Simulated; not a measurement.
Mulliken charges of CH$_{5}$FInN, SMILES `N[CH](F)[InH2]` from PBE/def2-TZVPP (PBE0-D4/def2-TZVP geometry).

| atom | x (Å) | y (Å) | z (Å) | charge (e) |
| --- | --- | --- | --- | --- |
| N1 | -0.837 | 1.172 | 0.216 | -0.299 |
| C2 | 0.285 | 0.537 | -0.331 | -0.102 |
| F3 | 1.505 | 0.894 | 0.341 | -0.228 |
| In4 | 0.188 | -1.641 | -0.145 | 0.487 |
| H5 | -0.814 | 2.183 | 0.150 | 0.143 |
| H6 | -1.049 | 0.893 | 1.163 | 0.165 |
| H7 | 0.432 | 0.883 | -1.355 | 0.105 |
| H8 | 0.723 | -2.694 | -1.398 | -0.129 |
| H9 | -0.433 | -2.227 | 1.359 | -0.141 |

Task: By hand: the dipole of these point charges (1 e Å = 4.8032 D).

Result: Σ q r = (-0.307, -0.194, -0.119) e Å, of length 0.382 e Å = 1.83 D.

Task: How does the dipole of the full density compare? (An estimate is asked.)

Result: the program gave: (-0.237, 0.125, -0.034) e Å, 1.30 D; the point charges give 1.41 times that, at 59° from its direction.

Point charges leave out the atoms' own dipoles, such as those of lone pairs, and Mulliken's split depends on the basis, so the two needn't agree.

Wall times of runs on this molecule (9 atoms): PBE0-D4/def2-TZVPP single point, 2.4 s; PBE0-D4/def2-TZVP relaxation, 32 s; PBE0-D4/def2-TZVP vibrational analysis, 1.7 min. They ran on 4 threads of Arm Neoverse V1. The hosts were shared, so the times are rough. The program was a development build.
